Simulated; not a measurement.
`C[BH][GeH2][SiH3]` + `BrC(Br)Br` → `CC(Br)(Br)Br` + `[BH2][GeH2][SiH3]`  (formal exchange of groups at a C–B bond)

Isolated molecules relaxed with PBE0-D4/def2-TZVP; ΔE leaves out vibrations. CBS: MP2 limit from def2 TZ/QZ plus the TZ coupled-cluster correction, frozen cores. For Br, Ge outer-core shells are correlated without core-valence functions, which leaves a few kJ/mol of doubt a bond. Scalar relativity is left out up to krypton. Each species was taken in one conformer, which may not be the lowest.

```json
{"level": "SCS-MP2/def2-QZVPP", "ΔE (eV)": "0.31"}
{"level": "HF/CBS(def2)", "ΔE (eV)": "0.44"}
```

Task: What does CCSD(T)/CBS give? (Estimate.)

Result: Computed: +0.34 eV. The listed levels differ from it by -0.03, 0.10 eV.

Largest T1 diagnostic among the species: 0.013.

The D4 term adds −0.07 eV with B3LYP and −0.03 eV with PBE0; it sums over pairs of atoms, weighted by their polarisabilities, and B3LYP, whose exchange is more repulsive, gets the larger term. In def2-TZVPP, CCSD(T) changes the Hartree–Fock value by −0.08 eV (the triples alone add −0.02 eV) and MP2 changes it by −0.14 eV.

B3LYP here is the variant with VWN-RPA as its local correlation; programs differ in this.

CCSD(T)/CBS has its own doubt, a few kJ/mol and more with outer-core shells, so smaller differences from it don't rank the levels.

Wall-clock times of runs on species here (5 to 13 atoms): PBE0-D4/def2-TZVPP single point (4 runs), 3.6 to 13 s each on 2 to 4 threads; CCSD(T)/def2-TZVPP single point (4 runs), 14 s to 4.5 min each on 2 to 4 threads, plus one NVIDIA H100 GPU for one of the runs. They ran on various AMD EPYC, Arm Neoverse and Intel Xeon processors. The hosts and some GPUs were shared, so the times are rough. The program was a development build.
